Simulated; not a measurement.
CH4Cl2Si, singlet: a trajectory.

The input file, in.yaml:

```yaml
crystal:
  periodic: [false, false, false]
  atoms:
    - {symbol: Si, position_ang: [-0.552368, 0.987500, 0.457623]}
    - {symbol: Cl, position_ang: [-0.423122, -2.634590, -1.119745]}
    - {symbol: C, position_ang: [0.913072, 0.323725, -0.073637]}
    - {symbol: H, position_ang: [-0.011466, -1.466496, -0.691815]}
    - {symbol: H, position_ang: [-1.490017, 1.747730, -0.383993]}
    - {symbol: Cl, position_ang: [-1.294316, 0.713082, 2.315941]}
    - {symbol: H, position_ang: [1.263165, 0.543997, -1.076828]}
    - {symbol: H, position_ang: [1.595152, -0.214949, 0.572453]}
basis:
  gaussian: {orbitals: def2-SVP}
hamiltonian: {xc: pbe0, dispersion: d4}
md: {n_steps: 30, timestep: 0.75, temperature: 700, ensemble: npt_langevin, seed: 887, pressure: 1.0, initial_velocities: maxwell_boltzmann}
```

Command:

```bash
dft run in.yaml --threads 4 --pin off --events-out ev --progress --plain --max-ram 9574MiB
```

The run's output:

```
Error: invalid value for `basis.gaussian`: such a run doesn't read md.pressure; remove what it names
```

Hardware: 4 CPU threads of an Intel Xeon Platinum 8375C, shared host. Wall time about 0.05 s.


The program refused the input. A pressure has no meaning for a molecule without a cell.